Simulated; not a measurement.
Results of a calculation; reference values are marked as such.
Hs, configuration [Rn] 5f14 6d6 7s2. Level of theory: scalar-relativistic Kohn-Sham, PBE, spin-polarised, spherical densities, point nucleus; open shells are filled with parallel spins first (spin-orbit coupling, left out, can overturn this in heavy ions); hard spherical wall at 7 bohr (a radial shooting solver on a logarithmic mesh with Libxc functionals).

Local quantities along the radius. ELF = 1/(1 + alpha^2) is the electron localisation function; alpha = (tau - tau_W)/tau_unif compares the Pauli kinetic energy density with that of the uniform gas (summed over spins). tau is taken from the large components.

r (bohr)	ELF	alpha
0.000857	1.000	0.01573
0.001161	1.000	0.02011
0.001587	0.999	0.02707
0.00215	0.999	0.03833
0.002914	0.997	0.05844
0.00395	0.991	0.09795
0.005353	0.967	0.1838
0.007255	0.871	0.3851
0.009911	0.584	0.8435
0.01343	0.345	1.377
0.0182	0.413	1.192
0.02467	0.667	0.7058
0.03344	0.750	0.5781
0.04532	0.538	0.9267
0.06191	0.354	1.351
0.0839	0.619	0.7848
0.1137	0.647	0.7389
0.1541	0.336	1.406
0.2089	0.604	0.8093
0.2831	0.655	0.7257
0.3836	0.292	1.557
0.5241	0.607	0.8049
0.7103	0.568	0.8716
0.9626	0.456	1.092
1.305	0.510	0.9797
1.768	0.453	1.100
2.396	0.446	1.115
3.274	0.414	1.190
4.437	0.180	2.136
6.013	0.011	9.444

On this mesh the ELF has minima near r = 0.016, 0.062, 0.15, 0.38, 0.96 bohr, which separate the shells, and maxima near 0.033 (0.75), 0.098 (0.70), 0.24 (0.70), 0.61 (0.64), 1.3 (0.51), 2.8 (0.45).

The calculation behind this took 0.46 s on one thread (processor not recorded).
